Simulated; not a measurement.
Ga(C5H4Me) (C6H7Ga), 14 atoms. Hardware: 4 threads of Intel Xeon on a shared host.

Correlated methods freeze 15 core orbitals; core or outer-core shells of Ga are correlated, in sets that lack core-valence functions.

(1) How many basis functions does each of these runs have, and roughly what does it cost? PBE-D4/def2-SVP, charge 0 singlet, relaxation, 5 steps; r2SCAN-D4/def2-TZVP, charge 0 singlet, energy, from earlier orbitals; B3LYP-D4/def2-TZVP, charge 0 singlet, energy, from earlier orbitals; PBE-D4/def2-SVP, charge 0 singlet, energy, from earlier orbitals; B97M-V/def2-TZVP, charge 0 singlet, energy, from earlier orbitals; PBE0-D4/def2-TZVP, charge 0 singlet, energy, from earlier orbitals; PBE0-D4/def2-SVP, charge 0 singlet, energy, from earlier orbitals; HF/STO-3G, charge 0 singlet, energy; MP2/def2-TZVP, charge 0 singlet, energy, from earlier orbitals; CCSD(T)/def2-SVP, charge 0 singlet, energy, from earlier orbitals; PBE-D4/def2-TZVP, charge 0 singlet, energy and forces, from earlier orbitals; r2SCANh-D4/def2-TZVP, charge 0 singlet, energy, from earlier orbitals.

Results:

(1) Other jobs shared the machine, so times can vary by a factor of up to 3. A dash marks memory too small to be measured apart from the calling script's.

```csv
run,functions,fitting or Cholesky vectors,wall time,peak host memory (GiB)
"HF/STO-3G, charge 0 singlet, energy",55,693,0.6 s,–
"PBE-D4/def2-SVP, charge 0 singlet, energy, from earlier orbitals",151,1709,1.4 s,–
"PBE0-D4/def2-SVP, charge 0 singlet, energy, from earlier orbitals",151,1743,1.8 s,–
"PBE-D4/def2-TZVP, charge 0 singlet, energy and forces, from earlier orbitals",276,1756,3.3 s,–
"PBE0-D4/def2-TZVP, charge 0 singlet, energy, from earlier orbitals",276,1801,4.1 s,0.99
"B3LYP-D4/def2-TZVP, charge 0 singlet, energy, from earlier orbitals",276,1791,4.3 s,0.99
"r2SCAN-D4/def2-TZVP, charge 0 singlet, energy, from earlier orbitals",276,1756,4.8 s,–
"MP2/def2-TZVP, charge 0 singlet, energy, from earlier orbitals",276,1861,5.5 s,0.94
"PBE-D4/def2-SVP, charge 0 singlet, relaxation, 5 steps",151,1709,6.5 s,–
"r2SCANh-D4/def2-TZVP, charge 0 singlet, energy, from earlier orbitals",276,1779,6.5 s,1
"B97M-V/def2-TZVP, charge 0 singlet, energy, from earlier orbitals",276,1756,10 s,0.59
"CCSD(T)/def2-SVP, charge 0 singlet, energy, from earlier orbitals",151,1558,21 s,1.4
```
